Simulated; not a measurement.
Input file:

```yaml
crystal:
  periodic: [false, false, false]
  atoms:
    - { symbol: Al, position_ang: [-1.320936, 0.599566, 0.321152] }
    - { symbol: C, position_ang: [1.716135, -0.603754, 0.322242] }
    - { symbol: O, position_ang: [-0.66927, 1.15507, -1.15668] }
    - { symbol: C, position_ang: [-1.140494, -0.22647, -1.415971] }
    - { symbol: H, position_ang: [1.006987, -0.175554, -0.377839] }
    - { symbol: O, position_ang: [-1.638538, 1.00514, 1.889306] }
    - { symbol: H, position_ang: [2.713894, -0.231274, 0.082226] }
    - { symbol: H, position_ang: [1.701137, -1.695071, 0.25495] }
    - { symbol: H, position_ang: [1.475564, -0.307492, 1.350563] }
    - { symbol: H, position_ang: [-1.943473, -0.258726, -2.155289] }
    - { symbol: H, position_ang: [-0.340917, -0.919644, -1.684321] }
    - { symbol: H, position_ang: [-1.56009, 1.658208, 2.569662] }
basis:
  gaussian: { orbitals: def2-SVP }
hamiltonian:
  xc: { name: BHLYP }
  dispersion: d4
relax:
  f_tol: 0.03
  max_steps: 50
```

Launched with:

```bash
$ dft run input.yaml --threads 2 --pin off --max-ram 3072MiB --backend cpu --events-out ev --progress --plain --runs-dir out
```

Hardware: 2 threads of Arm Neoverse V1, on a shared host.

**Question.** Roughly how long does this run take, and how much memory?

**Answer.** 51 s, with a peak of 0.23 GiB, for 16 ionic steps.
